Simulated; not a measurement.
Isolated molecules relaxed with PBE0-D4/def2-TZVP; ΔE leaves out vibrations. CCSD(T)/CBS is the MP2 limit (def2-TZVPP, def2-QZVPP) plus CCSD(T) − MP2 in def2-TZVPP, frozen cores. DFT in def2-TZVPP. One conformer a species, not always the lowest.

`O=CS[SiH2]O` + `CC#C[SiH3]` → `O[SiH2]C#C[SiH3]` + `CSC=O`  (formal exchange of groups at the Si–S bond)

Question: Is it downhill or uphill in electronic energy at CCSD(T)/CBS, and by how much? (Estimate.)

Answer: The calculation gave: Uphill: ΔE = +52.9 kJ/mol.

Question: What do these levels give: ωB97M-V, B2PLYP, PBE, r2SCAN, PBE0, MP2/def2-TZVPP, SCS-MP2/def2-TZVPP, CCSD(T)/def2-TZVPP, HF/def2-QZVPP, MP2/def2-QZVPP, MP2/CBS(def2), CCSD/CBS(def2)? (An estimate is asked.)

Answer: the program gave: ωB97M-V 57.7, B2PLYP 52.0, PBE 57.6, r2SCAN 57.5, PBE0 59.7, MP2/def2-TZVPP 54.6, SCS-MP2/def2-TZVPP 50.2, CCSD(T)/def2-TZVPP 52.9, HF/def2-QZVPP 49.3, MP2/def2-QZVPP 54.3, MP2/CBS(def2) 54.6, CCSD/CBS(def2) 52.8 kJ/mol.

Largest T1 diagnostic among the species: 0.016.

The D4 term adds +3.7 kJ/mol with B3LYP and +1.9 kJ/mol with PBE0; it sums over pairs of atoms, weighted by their polarisabilities, and B3LYP, whose exchange is more repulsive, gets the larger term.

B3LYP here is the variant with VWN-RPA as its local correlation; programs differ in this.

Wall times of runs on species here (8 to 11 atoms): PBE0-D4/def2-TZVPP single point (4 runs), 2.6 to 4.6 s each; wB97M-V/def2-TZVPP single point (4 runs), 10 to 17 s each; PBE0-D4/def2-TZVP relaxation (4 runs), 24 to 58 s each; PBE0-D4/def2-TZVP vibrational analysis (3 runs), 93 s to 2.7 min each. They ran on 2 to 4 threads of Arm Neoverse N1 or Arm Neoverse V1. The hosts were shared, and the program was a development build.
